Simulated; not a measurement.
The gradient vanishes at this geometry of W(O)2Cl.

```xyz
4

W      0.1354     0.1020     0.2000
O      1.6110    -0.5774    -0.3371
O     -0.6225    -0.9157     1.3478
Cl    -1.1240     1.3911    -1.2107
```
Charge 0, spin multiplicity 2.

Is this stationary point a minimum or a saddle point for B3LYP (VWN5)/def2-TZVP with def2 ECPs, unrestricted? Give the evidence from the Hessian.

Minimum. Vibrational wavenumbers (cm⁻¹): 90, 157, 311, 417, 982, 1032. No other multiplicity that converged ends lower. At this point <S²> = 0.76. Spin–orbit coupling is left out, which matters for heavy atoms.
